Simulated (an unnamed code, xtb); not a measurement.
Molecule: CaCl, charge 1, multiplicity 1. SMILES: [Cl][Ca+]

Atoms: Ca1, Cl2. Bonds: Ca1-Cl2.

Optimised bond lengths (Å) and angles (degrees) at several levels: GFN-FF with xtb; GFN1-xTB with xtb; HF/def2-TZVP with the unnamed code; SVWN5/def2-TZVP with the unnamed code; r2SCAN/def2-TZVP with the unnamed code.

| coordinate | GFN-FF | GFN1-xTB | HF/def2-TZVP | SVWN5/def2-TZVP | r2SCAN/def2-TZVP |
|---|---|---|---|---|---|
| Ca1-Cl2 | 2.495 | 2.283 | 2.381 | 2.286 | 2.322 |
